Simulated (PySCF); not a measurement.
## Removing the step error of a finite difference

System: C3H5AlCl2, singlet, geometry from GFN2-xTB (such geometries of metal compounds can be far from the true shape). Level: B3LYP/6-31G, polarisability (PySCF). Sums are taken with unrounded values, so a last digit can differ.

Second differences of the energy in a field along z gave a polarisability along z of 88.156 bohr³ at step 0.02 and 101.870 bohr³ at step 0.05 (atomic units).

**Question.** Extrapolate to zero step.

**Answer.** The leading error of a symmetric difference goes as h², so A(h) = A0 + c h². Then c = (101.870 - (88.156))/(0.05² - 0.02²) = 6530 (atomic units) and A0 = 88.156 - c × 0.02² = 85.544 bohr³. The analytic value from the same program and level is 86.689 bohr³: the smaller step missed it by 1.466, the extrapolation by -1.146.
